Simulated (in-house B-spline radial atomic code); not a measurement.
# Solving the quasi-particle equation for 7s of neutral nobelium

Configuration [Rn] 5f14 7s2, start r2SCAN, empty levels kept to 2000 hartree. Computed with a B-spline radial code for spherical atoms: all electrons, scalar-relativistic (spin-free one-electron X2C), finite nucleus, each spin shell either full or empty, empty states to l = 9 with an (l + 1/2)⁻⁴ tail; G0W0 by contour deformation at full frequency.

Without the two-electron picture change, the correlation of inner shells comes somewhat too large for so heavy an element.

At the mean-field level ε = -4.19 eV the matrix elements are Σx = -8.469 eV, v_xc = -7.108 eV and Σc(ε) = -1.571 eV, and the slope of the correlation self-energy is dΣc/dω = -0.1348. The quasi-particle energy solves E = ε + Σx − v_xc + Σc(E).

(1) What does the linearised equation give?

(2) How does that compare with the full solution and with static screening?

Answers

(1) Z = 1/(1 − dΣc/dω) = 1/1.1348 = 0.8812. The first-order shift is Σx − v_xc + Σc(ε) = -8.469 − (-7.108) + (-1.571) = -2.932 eV, so E ≈ ε + Z × shift = -4.19 + 0.8812 × (-2.932) = -6.774 eV.

(2) Solving the equation at full frequency dependence gives E = -6.758 eV, where Σc = -1.207 eV and the weight is 0.858; the linearised value is off by 16 meV. Leaving Z out would give -7.122 eV. Static COHSEX puts -2.917 eV in place of Σc and gives -8.468 eV, 1.71 eV deeper. The tabulated removal energy is 6.626 eV (NIST, measured); the run leaves out spin-orbit coupling, Breit and QED terms.

Run time: the calculation behind this took 4.2 s of wall time on one thread of Intel Xeon Platinum 8488C (Sapphire Rapids). The host was shared with other jobs, which can slow a run.
